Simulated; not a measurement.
Consider the formal exchange of groups at a B–C bond: `CB1CN1` + SiH₄ → `[SiH3]B1CN1` + CH₄.

Gas-phase electronic energies from the program, PBE0-D4/def2-TZVP geometries. CBS: MP2 limit from def2 TZ/QZ plus the TZ coupled-cluster correction, frozen cores. This one scheme is used for every species. Functionals use def2-TZVPP.

```json
{"level": "B2PLYP", "ΔE (kJ/mol)": "5.4"}
{"level": "PBE", "ΔE (kJ/mol)": "-1.5"}
{"level": "PBE0", "ΔE (kJ/mol)": "2.0"}
{"level": "SCS-MP2/def2-TZVPP", "ΔE (kJ/mol)": "6.7"}
```

Question: What does CCSD(T)/CBS give? (An estimate is asked.)

Answer: the program gave: +2.7 kJ/mol. The listed levels differ from it by 2.7, -4.2, -0.7, 4.0 kJ/mol.

Largest T1 diagnostic among the species: 0.014.

From BLYP to BHLYP (50 % exact exchange), in def2-TZVPP and without D4, ΔE moves by +7.0 kJ/mol. In def2-TZVPP, CCSD(T) changes the Hartree–Fock value by −10.8 kJ/mol (the triples alone add −2.1 kJ/mol) and MP2 changes it by −8.0 kJ/mol. Leaving LDA and LC-ωPBE aside and taking each functional with its dispersion term where it has one, the values, not all of them listed here, spread over 10.4 kJ/mol, from PBE-D4 to ωB97M-V. LDA lies +5.1 kJ/mol from PBE without D4.

CCSD(T)/CBS has its own doubt, a few kJ/mol and more with outer-core shells, so smaller differences from it don't rank the levels.

Wall-clock times of runs on species here (5 to 10 atoms): PBE0-D4/def2-TZVPP single point (4 runs), 0.25 to 3.3 s each; PBE0-D4/def2-TZVP vibrational analysis (4 runs), 1.7 s to 2.4 min each. They ran on 2 threads of Arm Neoverse V1 (where recorded). Some hosts were shared, so the times are rough. The program was a development build.
